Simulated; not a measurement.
Consider the ligand exchange at the Si–C bond: `C=[C]([AlH2])[SiH2]O` + `CN[SiH2]F` → `CN([SiH2]O)[SiH2]F` + `C=[CH][AlH2]`.

Gas-phase electronic energies from the program, PBE0-D4/def2-TZVP geometries. CCSD(T)/CBS adds triple-zeta CCSD(T) − MP2 to the extrapolated MP2 energy (def2 sets, frozen cores). Functionals use def2-TZVPP. Each species was taken in one conformer, which may not be the lowest.

(1) Is it downhill or uphill in electronic energy at CCSD(T)/CBS, and by how much? (Best estimate.)

(2) What do these levels give: BLYP-D4, B2PLYP, HF/def2-SVP, CCSD(T)/def2-SVP, SCS-MP2/def2-QZVPP, MP2/CBS(def2)? (Best estimate.)

Largest T1 diagnostic among the species: 0.012.

Results:

(1) The calculation gave: Downhill: ΔE = -14.5 kcal/mol.

(2) The program gave: BLYP-D4 -13.8, B2PLYP -14.1, HF/def2-SVP -13.1, CCSD(T)/def2-SVP -13.9, SCS-MP2/def2-QZVPP -14.7, MP2/CBS(def2) -14.5 kcal/mol.

Leaving LDA and LC-ωPBE aside and taking each functional with its dispersion term where it has one, the values, not all of them listed here, spread over 2.0 kcal/mol, from BHLYP-D4 to PBE-D4. LDA lies −1.1 kcal/mol from PBE without D4. From BLYP to BHLYP (50 % exact exchange), in def2-TZVPP and without D4, ΔE moves by −1.2 kcal/mol.

Wall-clock times of runs on species here: PBE0-D4/def2-TZVP vibrational analysis (4 runs), 1.8 to 3.2 min each. They ran on 2 to 4 threads of AMD EPYC 7R13 (where recorded), plus one NVIDIA H100 GPU for one of the runs. Some shared hosts and GPUs; development build.
